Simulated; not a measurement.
C₃H₉Cl₃InP⁺, that is In(PMe3)Cl3 with one electron fewer. The state is a doublet with charge 1. Geometry PBE0-D4/def2-SVP; atoms count from 1.

```
atom   x (Å)   y (Å)   z (Å)
 In1   0.535  -1.950   1.841
  P2  -0.059   0.213  -0.203
  C3   1.474   0.411  -1.109
  C4  -1.404  -0.449  -1.184
  C5  -0.511   1.641   0.780
  H6   1.347   1.193  -1.878
  H7   1.737  -0.544  -1.588
  H8   2.272   0.702  -0.410
  H9  -1.077  -1.385  -1.660
 H10  -2.263  -0.651  -0.529
 H11  -1.688   0.286  -1.959
 H12  -1.390   1.395   1.392
 H13   0.330   1.909   1.436
 H14  -0.746   2.488   0.110
Cl15   2.144  -0.438   2.577
Cl16   0.984  -3.217  -0.061
Cl17  -1.686  -1.605   2.447
```

In the def2 sets In takes a core potential; there is no spin–orbit coupling.

**Question.** Estimate the Mulliken populations from the PBE0/def2-TZVP orbitals of the program.

**Answer.** 
```tsv
atom	charge (e)	spin (α − β)
In1	0.92	0.00
P2	0.18	0.69
C3	-0.35	0.02
C4	-0.35	0.02
C5	-0.35	0.02
H6	0.20	0.03
H7	0.20	0.00
H8	0.20	0.00
H9	0.20	0.00
H10	0.20	0.00
H11	0.20	0.03
H12	0.20	0.00
H13	0.20	0.00
H14	0.20	0.03
Cl15	-0.29	0.05
Cl16	-0.29	0.05
Cl17	-0.29	0.05
```
Mulliken values depend strongly on the basis.

**Question.** Where does the spin sit?

**Answer.** Summed by element: In 0.00, P 0.69, C 0.05, H 0.12, Cl 0.14, of 1 unpaired in all. Largest on single atoms: P2 0.69, Cl16 0.05, Cl17 0.05.

**Question.** And the Mayer bond orders between heavy atoms (over 0.3)?

**Answer.** In1–Cl15 0.98 (2.33 Å); In1–Cl16 0.97 (2.33 Å); In1–Cl17 0.98 (2.33 Å); P2–C3 1.05 (1.79 Å); P2–C4 1.05 (1.79 Å); P2–C5 1.05 (1.79 Å).
